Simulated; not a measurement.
Reactions of C₄H₇N, SMILES `C#CCNC`.

Calculated with an electronic-structure code (gas phase, PBE0-D4/def2-TZVP geometries, no zero-point term in ΔE). CCSD(T)/CBS adds triple-zeta CCSD(T) − MP2 to the extrapolated MP2 energy (def2 sets, frozen cores). This one scheme is used for every species, atoms too. For atomizations the MP2-based limit and the directly extrapolated one differ by several kJ/mol either way, and by 10 to 25 for some Ge, Se and Sn compounds, so smaller differences from it don't rank the levels. No spin–orbit coupling; open shells (•) take unrestricted orbitals. Spin–orbit coupling would lower the free atoms: a little for C. Elements past krypton have def2 core potentials. For Ga, Sn outer-core shells are correlated without core-valence functions, so the limit isn't a true one: a few kJ/mol of doubt a bond, and 10 to 20 or more in all where bonds break to atoms. Scalar relativity is left out up to krypton. Each species was taken in one conformer, which may not be the lowest.

```csv
reaction,CCSD(T)/CBS(def2) (kJ/mol)
`C#CCNC` → 4 C• + 7 H• + N•,4833
`C#CCNC` → `CC(C)C#N`,?
`C#CCNC` → `C#CNC` + `[CH2]` (triplet),?
`C#CCNC` → `CCC1=NC1`,-32
`C#CCNC` + ethanol → `C#CCOCC` + CH₃NH₂,16
`C#CCNC` + H–F → `CNCF` + acetylene,31
`C#CCNC` + `[SiH3][GaH2]` → `C#CC[SiH2][GaH2]` + CH₃NH₂,-79
`C#CCNC` + `[NH2][SnH3]` → `C#C[NH][SnH3]` + dimethylamine,?
`C#CCNC` + H₂S → `CNCS` + acetylene,32
```

(1) Fill in the missing values. (An estimate is asked.)

Largest T1 diagnostic: 0.014, for `C#C[NH][SnH3]`.

Results:

(1) The program gave: `C#CCNC` → `CC(C)C#N`: -201.8 kJ/mol; `C#CCNC` → `C#CNC` + `[CH2]` (triplet): +440.0 kJ/mol; `C#CCNC` + `[NH2][SnH3]` → `C#C[NH][SnH3]` + dimethylamine: +27.7 kJ/mol.

Wall times of runs on species here (2 to 14 atoms): PBE0-D4/def2-TZVP relaxation (18 runs), 0.6 to 42 s each; PBE0-D4/def2-TZVP vibrational analysis (17 runs), 1.2 s to 3.2 min each. They ran on 2 to 4 threads of various AMD EPYC, Arm Neoverse and Intel Xeon processors (where recorded). Some hosts were shared, so the times are rough. The program was a development build.
